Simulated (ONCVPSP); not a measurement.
**francium: ONCV pseudisation with PBE, scalar-relativistic reference atom.**

| Property | Result |
| --- | --- |
| Element | francium (Fr) |
| Generator | ONCVPSP 4.0.1 |
| Type | optimised norm-conserving Vanderbilt (ONCV) |
| Functional | PBE |
| Relativity | scalar-relativistic |
| Frozen core | [Xe] 4f14 5d10 |
| Valence charge | 9 |
| Reference configuration | 6s2 6p6 6d1 |
| Partial waves | 6s: rc 2.40 bohr, ncon 4, nbas 9, qcut 4.6 1/bohr, 2 projectors, debl 1.9 Ha; 6p: rc 2.25 bohr, ncon 4, nbas 7, qcut 2.9 1/bohr, 2 projectors, debl 1.4 Ha; 6d: rc 4.00 bohr, ncon 3, nbas 8, qcut 2.2 1/bohr, 3 projectors, debl 3.3 Ha |
| Local potential | polynomial inside 2.15 bohr (lpopt 5, dvloc0 3 Ha) |
| Core correction | polynomial model core, fcfact 0.65 |

(1) Estimate the cutoffs (Ha) at which the residual kinetic energy of the hardest occupied pseudo-wave falls to 1 and 0.1 mHa per electron.

(2) What does a ghost test show?

(3) Which valence shell sets the plane-wave cutoff?

Answers

(1) 23 Ha and 29 Ha.

(2) No bound ghost flagged; GHOST(+) flagged for d at 165.1 eV.

(3) 6p: 23 Ha for 1 mHa per electron, against 8 Ha for 6s.

Its largest configuration-test error is +1.9 meV (6s2 6p6 6d0). 1 of 4 tests not solved or not reliable.

Time and hardware: the ONCVPSP run behind this needed 8.1 s of wall time on one thread (processor not recorded).
